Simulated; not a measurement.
```yaml
crystal:
  periodic: [false, false, false]
  atoms:
    - {symbol: N, position_ang: [-0.042064, 1.382187, 0.699102]}
    - {symbol: C, position_ang: [-1.293564, 0.511367, 0.609819]}
    - {symbol: Al, position_ang: [0.303673, -0.588171, 0.490349]}
    - {symbol: C, position_ang: [0.955994, -1.072625, -1.305035]}
    - {symbol: Cl, position_ang: [0.257296, -2.738718, -1.472736]}
    - {symbol: H, position_ang: [0.064579, 1.839155, 1.594286]}
    - {symbol: H, position_ang: [0.026377, 2.077881, -0.030635]}
    - {symbol: H, position_ang: [-1.904933, 0.619421, 1.501950]}
    - {symbol: H, position_ang: [-1.871288, 0.775686, -0.272825]}
    - {symbol: H, position_ang: [0.978740, -1.184466, 1.793240]}
    - {symbol: H, position_ang: [0.568734, -0.494320, -2.144453]}
    - {symbol: H, position_ang: [2.033255, -1.182398, -1.429063]}
basis:
  gaussian: {orbitals: cc-pVTZ}
total_charge: -1
magnetization: {spin_polarized: true, initial_magnetization: 2}
hamiltonian: {xc: {name: wB97}}
```

```sh
$ dft run in.yaml --threads 4 --pin off --events-out ev --progress --plain --max-ram 10444MiB
```

Output, abridged:

```
Error: a molecule whose nuclei and cores have a total charge of 56 cannot have a net charge of -1 together with 2 unpaired electrons
```

In this input the number of unpaired electrons doesn't fit the electron count. The program refused the input.
